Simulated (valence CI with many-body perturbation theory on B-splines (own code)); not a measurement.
# Energy levels of At35+

Level of theory: relativistic CI+MBPT: four valence electrons over a frozen Dirac-Fock core [Kr] 4d10, a basis of 7 s, 7 p, 7 d, 7 f, 4 g, 2 h functions for each j, with the one-electron correlation potential Σ1 (screened to all orders), the two-electron term Σ2, the three-electron term Σ3, Breit, model QED; selected single and double excitations, second order for the rest, scaled by the run's own slope (own B-spline code, finite nucleus).

The last digits are not significant, and no measured levels were compared; by estimate large intervals hold to a few tenths of a per cent, small ones and those within an open d or f shell to about a per cent. Excitations out of the core, of the other parity, are not computed and may begin above about 213 eV (a cautious bound); beyond it only levels of the ground parity were kept, without lifetimes.

Levels 91 to 123 of 123, with energies above the lowest level, (4f5/2^4) J=4. "Leading %" is the weight of the configuration and term that name the level; weights of strongly mixed levels are sums over their largest components and can fall short. In the jj column 3d3/2^4 stands for four electrons in 3d with j = 3/2.

| No. | Configuration | Term | J | E (eV) | Leading % | Second component | g | Leading jj |
| --- | --- | --- | --- | --- | --- | --- | --- | --- |
| 91 | 4f⁴ | ³D | 1 | 42.28 | 74 | 19 % 4f⁴ ³P | 0.756 | 4f5/2 4f7/2^3 (78 %) |
| 92 | 4f⁴ | ³F | 2 | 42.80 | 45 | 41 % 4f⁴ ³P | 1.081 | 4f5/2 4f7/2^3 (53 %) |
| 93 | 4f⁴ | ¹H | 5 | 43.37 | 41 | 25 % 4f⁴ ³G | 1.032 | 4f5/2 4f7/2^3 (73 %) |
| 94 | 4f⁴ | ¹S | 0 | 45.57 | 50 | 49 % 4f⁴ ³P |  | 4f5/2 4f7/2^3 (73 %) |
| 95 | 4f⁴ | ³P | 2 | 45.71 | 55 | 19 % 4f⁴ ³F | 1.234 | 4f5/2 4f7/2^3 (47 %) |
| 96 | 4f⁴ | ³H | 4 | 46.45 | 38 | 32 % 4f⁴ ¹G | 0.982 | 4f5/2^2 4f7/2^2 (51 %) |
| 97 | 4f⁴ | ¹I | 6 | 47.33 | 57 | 31 % 4f⁴ ³H | 1.048 | 4f7/2^4 (49 %) |
| 98 | 4f⁴ | ³F | 3 | 47.84 | 75 | 14 % 4f⁴ ³D | 1.089 | 4f5/2 4f7/2^3 (97 %) |
| 99 | 4f⁴ | ³F | 4 | 48.71 | 44 | 24 % 4f⁴ ¹G | 1.087 | 4f7/2^4 (62 %) |
| 100 | 4f⁴ | ³H | 6 | 49.64 | 50 | 36 % 4f⁴ ¹I | 1.085 | 4f5/2 4f7/2^3 (72 %) |
| 101 | 4f⁴ | ¹D | 2 | 49.70 | 34 | 25 % 4f⁴ ³F | 1.064 | 4f7/2^4 (69 %) |
| 102 | 4f⁴ | ³H | 5 | 50.15 | 64 | 35 % 4f⁴ ¹H | 1.019 | 4f5/2 4f7/2^3 (96 %) |
| 103 | 4f⁴ | ³P | 1 | 50.76 | 92 | 7 % 4f⁴ ³D | 1.428 | 4f5/2 4f7/2^3 (94 %) |
| 104 | 4f⁴ | ¹G | 4 | 53.64 | 72 | 12 % 4f⁴ ³G | 1.000 | 4f5/2 4f7/2^3 (54 %) |
| 105 | 4f⁴ | ³P | 0 | 54.30 | 64 | 34 % 4f⁴ ¹S |  | 4f7/2^4 (56 %) |
| 106 | 4f⁴ | ¹D | 2 | 62.19 | 90 | 5 % 4f⁴ ³D | 1.000 | 4f5/2^2 4f7/2^2 (45 %) |
| 107 | 4f⁴ | ¹S | 0 | 71.43 | 88 | 12 % 4f⁴ ³P |  | 4f5/2^2 4f7/2^2 (45 %) |
| 108 | 4f³5p | ⁵K | 5 | 313.27 | 48 | 37 % 4f³5p ³I | 0.776 | 4f5/2^3 5p1/2 (94 %) |
| 109 | 4f³5p | ³H | 4 | 314.99 | 44 | 29 % 4f³5p ⁵I | 0.795 | 4f5/2^3 5p1/2 (92 %) |
| 110 | 4f³5p | ³F | 2 | 319.71 | 39 | 31 % 4f³5p ⁵G | 0.715 | 4f5/2^3 5p1/2 (93 %) |
| 111 | 4f³5p | ³D | 1 | 320.44 | 41 | 19 % 4f³5p ⁵F | 0.770 | 4f5/2^3 5p1/2 (93 %) |
| 112 | 4f³5p | ⁵K | 6 | 321.17 | 52 | 17 % 4f³5p ³I | 0.945 | 4f5/2^2 4f7/2 5p1/2 (97 %) |
| 113 | 4f³5p | ⁵I | 5 | 321.84 | 33 | 28 % 4f³5p ³H | 0.991 | 4f5/2^2 4f7/2 5p1/2 (96 %) |
| 114 | 4f³5p | ⁵H | 3 | 323.02 | 35 | 31 % 4f³5p ³G | 0.757 | 4f5/2^3 5p1/2 (87 %) |
| 115 | 4f³5p | ³F | 2 | 323.95 | 34 | 20 % 4f³5p ⁵G | 0.802 | 4f5/2^3 5p1/2 (82 %) |
| 116 | 4f³5p | ³I | 5 | 324.90 | 23 | 14 % 4f³5p ⁵K | 0.973 | 4f5/2^2 4f7/2 5p1/2 (93 %) |
| 117 | 4f³5p | ³H | 4 | 325.24 | 26 | 17 % 4f³5p ³F | 1.017 | 4f5/2^2 4f7/2 5p1/2 (92 %) |
| 118 | 4f³5p | ³K | 7 | 325.70 | 26 | 25 % 4f³5p ⁵K | 1.016 | 4f5/2^2 4f7/2 5p1/2 (76 %) |
| 119 | 4f³5p | ⁵G | 3 | 326.42 | 35 | 14 % 4f³5p ⁵H | 0.895 | 4f5/2^2 4f7/2 5p1/2 (96 %) |
| 120 | 4f³5p | ⁵H | 6 | 326.51 | 28 | 18 % 4f³5p ³I | 1.081 | 4f5/2^2 4f7/2 5p1/2 (70 %) |
| 121 | 4f³5p | ⁵G | 2 | 326.61 | 24 | 14 % 4f³5p ⁵F | 0.987 | 4f5/2^2 4f7/2 5p1/2 (93 %) |
| 122 | 4f³5p | ⁵P | 1 | 326.84 | 40 | 13 % 4f³5p ³P | 1.587 | 4f5/2^2 4f7/2 5p1/2 (96 %) |
| 123 | 4f³5p | ³H | 4 | 327.43 | 35 | 14 % 4f³5p ³G | 0.984 | 4f5/2^2 4f7/2 5p1/2 (97 %) |

Run time: the run behind this took 3.6 min of wall time on one thread of Intel Xeon at 2.3 GHz. The host was shared with other jobs, which can slow a run.
